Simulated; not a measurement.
Consider the ligand exchange at the Si–C bond: `Cl[SiH2]/C=C\[Si](Cl)(Cl)Cl` + HBr → `Cl[Si](Cl)(Cl)Br` + `C=C[SiH2]Cl`.

Gas-phase electronic energies from the program, PBE0-D4/def2-TZVP geometries. CBS: MP2 limit from def2 TZ/QZ plus the TZ coupled-cluster correction, frozen cores. DFT in def2-TZVPP. For Br outer-core shells are correlated without core-valence functions, which leaves a few kJ/mol of doubt a bond. Scalar relativity is left out up to krypton. One conformer a species, not always the lowest.

```tsv
species	CAM-B3LYP-D4 energy (Eh)
`Cl[SiH2]/C=C\[Si](Cl)(Cl)Cl`	-2498.74572
HBr	-2574.88422
`Cl[Si](Cl)(Cl)Br`	-4244.68939
`C=C[SiH2]Cl`	-828.97113
```

Q: Work out ΔE.

A: ΔE = (-4244.68939) + (-828.97113) − (-2498.74572) − (-2574.88422) = -0.03058 Eh = -80.3 kJ/mol. CCSD(T)/CBS gives -86.1 kJ/mol.

Largest T1 diagnostic among the species: 0.010.

The D4 term adds +13.8 kJ/mol with B3LYP and +8.8 kJ/mol with PBE0; it sums over pairs of atoms, weighted by their polarisabilities, and B3LYP, whose exchange is more repulsive, gets the larger term. Leaving LDA and LC-ωPBE aside and taking each functional with its dispersion term where it has one, the values, not all of them listed here, spread over 14.6 kJ/mol, from PBE-QIDH to BLYP-D4. LDA lies +11.3 kJ/mol from PBE without D4. In def2-TZVPP, CCSD(T) changes the Hartree–Fock value by +21.7 kJ/mol (the triples alone add +3.1 kJ/mol) and MP2 changes it by +16.8 kJ/mol.

B3LYP here is the variant with VWN-RPA as its local correlation; programs differ in this.

Wall times of runs on species here (2 to 12 atoms): LC-wPBE/def2-TZVPP single point (2 runs), 0.55 to 2.7 s each on 2 threads, plus one NVIDIA H100 GPU for one of the runs; PBE0-D4/def2-TZVP vibrational analysis (3 runs), 3.5 s to 2.8 min each on 2 to 4 threads. They ran on AMD EPYC 7R13 or Arm Neoverse V2 (where recorded). Some hosts and some GPUs were shared with other jobs. The program was a development build.
